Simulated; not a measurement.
trans-NiI2(SMe2)2 (C₄H₁₂I₂NiS₂) was relaxed with PBE-D4 (def2-SVP) in these states: charge +1 doublet, charge -1 doublet, neutral singlet, neutral triplet. The geometries follow in no particular order.

In the def2 sets I takes a core potential; there is no spin–orbit coupling.

A:

```xyz
21

Ni    0.3397   -0.8000   -0.4717
I    -2.0150   -2.0508   -0.0749
S     0.9052   -0.3883    1.5990
C     1.0841   -2.0443    2.3693
C    -0.5394    0.1762    2.5775
H     0.1487   -2.6191    2.2089
H     1.3314   -1.9658    3.4497
H     1.9130   -2.5295    1.8189
H    -1.4080   -0.4792    2.3570
H    -0.3032    0.1884    3.6630
H    -0.7686    1.2041    2.2367
I     2.8289   -1.4230   -1.1827
S    -0.2824    0.2153   -2.3110
C     0.9341    1.5310   -2.6760
C    -1.7191    1.2752   -1.9085
H     1.0140    2.2288   -1.8176
H     0.6632    2.0814   -3.6019
H     1.9041    1.0087   -2.7968
H    -1.4516    1.9918   -1.1054
H    -2.0849    1.8176   -2.8065
H    -2.4942    0.5815   -1.5273
```

B:

Cartesian coordinates in Å:
```
Ni -0.040 0.082 -0.050
I -0.241 -1.888 -1.615
S 2.144 0.348 -0.332
C 2.162 1.446 -1.788
C 3.060 -1.068 -1.038
H 1.625 0.965 -2.628
H 3.212 1.665 -2.063
H 1.647 2.377 -1.483
H 2.613 -1.414 -1.988
H 4.110 -0.740 -1.168
H 3.011 -1.885 -0.295
I 0.128 2.164 1.362
S -2.202 -0.257 0.318
C -3.110 1.038 1.235
C -2.077 -1.493 1.655
H -2.602 1.309 2.178
H -4.132 0.648 1.414
H -3.154 1.927 0.580
H -1.488 -1.082 2.496
H -3.098 -1.767 1.989
H -1.569 -2.374 1.222
```

C:

Cartesian coordinates in Å:
```
Ni -0.442 -0.082 0.616
I -2.274 1.405 -0.346
S 1.297 1.448 0.825
C 0.606 2.667 1.983
C 1.357 2.452 -0.694
H -0.367 3.034 1.600
H 1.327 3.496 2.120
H 0.454 2.130 2.938
H 0.338 2.798 -0.959
H 2.048 3.305 -0.545
H 1.749 1.802 -1.499
I -0.205 -0.922 3.018
S -1.324 -2.041 -0.217
C -0.057 -3.325 0.038
C -1.264 -1.890 -2.034
H 0.911 -3.028 -0.410
H -0.410 -4.281 -0.397
H 0.060 -3.424 1.134
H -0.238 -1.660 -2.381
H -1.625 -2.830 -2.496
H -1.940 -1.055 -2.294
```

D:

```xyz
21

Ni   -0.047    0.078    0.018
I    -0.296   -1.419    1.968
S    -1.545   -1.066   -1.281
C    -3.107   -0.263   -0.807
C    -1.897   -2.781   -0.779
H    -3.282   -0.364    0.282
H    -3.923   -0.748   -1.378
H    -3.035    0.801   -1.097
H    -2.292   -2.845    0.252
H    -2.632   -3.163   -1.516
H    -0.956   -3.353   -0.869
I     0.009    1.714   -1.835
S     1.525    1.166    1.277
C     2.082    2.796    0.687
C     2.993    0.168    0.866
H     2.471    2.759   -0.347
H     2.866    3.119    1.401
H     1.220    3.485    0.749
H     3.175    0.171   -0.226
H     3.858    0.606    1.401
H     2.812   -0.859    1.232
```

Problem. Judge from the bond lengths which geometry belongs to which state (an estimate).

Solution. A is the charge -1 doublet (Ni1–I2 2.696 Å, Ni1–I12 2.663 Å, Ni1–S3 2.186 Å); B is the neutral singlet (Ni1–I2 2.524 Å, Ni1–I12 2.522 Å, Ni1–S3 2.218 Å); C is the neutral triplet (Ni1–I2 2.548 Å, Ni1–I12 2.556 Å, Ni1–S3 2.326 Å); D is the charge +1 doublet (Ni1–I2 2.472 Å, Ni1–I12 2.472 Å, Ni1–S3 2.289 Å).

At PBE-D4/def2-SVP the highest occupied level of the relaxed charge -1 doublet lies above zero (up to 0.64 eV). It is a level of β spin, whose loss leaves a triplet; that state wasn't run at this geometry and level. The electron is either unbound and held by the finite basis, or the level is raised by self-interaction error. The restricted singlet is unstable towards broken spin symmetry in Hartree–Fock (as tested in another run); at PBE-D4/def2-SVP this wasn't settled. At PBE0-D4/def2-TZVP a triplet lies 0.16 eV below the neutral singlet. The name describes the singlet; other states may take another shape.

Cost: 4 timed runs behind this (PBE-D4/def2-SVP relaxation; inputs of 21 atoms) took 15 to 56 s of wall time each, on one NVIDIA H100 GPU, with 2 threads of AMD EPYC 7R13. Launch command: `dft run in.yaml --threads 2 --pin off --events-out ev --progress --plain --max-ram 22528MiB --backend cuda --devices 0, --max-vram 18GiB`. The hosts and some GPUs were shared with other jobs. The program was a development build.
